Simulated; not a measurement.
Start from `BN[SiH2]C` and change one atom or group to get `BN[SiH2]CO`.

PBE0-D4/def2-TZVP geometries, multiplicity 1. Each molecule was computed in one conformer, which needn't be the lowest.

| property | `BN[SiH2]C` |
| --- | --- |
| HOMO–LUMO gap (B3LYP/def2-TZVPP) / eV | 7.76 |
| HOMO energy (ωB97M-V/def2-TZVPP) / eV | -10.58 |
| LUMO energy (B3LYP/def2-TZVPP) / eV | -0.31 |
| HOMO energy (B3LYP/def2-TZVPP) / eV | -8.07 |
| HOMO energy (PBE/def2-TZVPP) / eV | -7.04 |
| LUMO energy (PBE0/def2-TZVPP) / eV | -0.08 |

(1) What does the change do to each property? (Estimate.)

## Answers

(1) Computed: 
```
                             property  `BN[SiH2]CO`  shift
HOMO–LUMO gap (B3LYP/def2-TZVPP) / eV          6.64  -1.12
HOMO energy (ωB97M-V/def2-TZVPP) / eV         -9.79   0.79
  LUMO energy (B3LYP/def2-TZVPP) / eV         -0.62  -0.31
  HOMO energy (B3LYP/def2-TZVPP) / eV         -7.26   0.81
    HOMO energy (PBE/def2-TZVPP) / eV         -6.03   1.01
   LUMO energy (PBE0/def2-TZVPP) / eV         -0.39  -0.31
```

With PBE0 the HOMO rises by 0.82 eV and the LUMO falls by 0.31 eV, so the gap narrows by about 1.13 eV. PBE moves the HOMO by 1.01 eV and ωB97M-V by 0.79 eV.

B3LYP here is the variant with VWN-RPA as its local correlation; programs differ in this.

Positive LUMOs are unbound, so they and the gaps depend on the basis.

Wall times of runs on species here (12 to 13 atoms): PBE0-D4/def2-TZVPP single point (2 runs), 2.9 to 5 s each on 2 to 4 threads; PBE0-D4/def2-TZVP vibrational analysis, 3.8 min on 2 threads. The processor was AMD EPYC 7B13 (where recorded). Some hosts were shared, so the times are rough. The program was a development build.
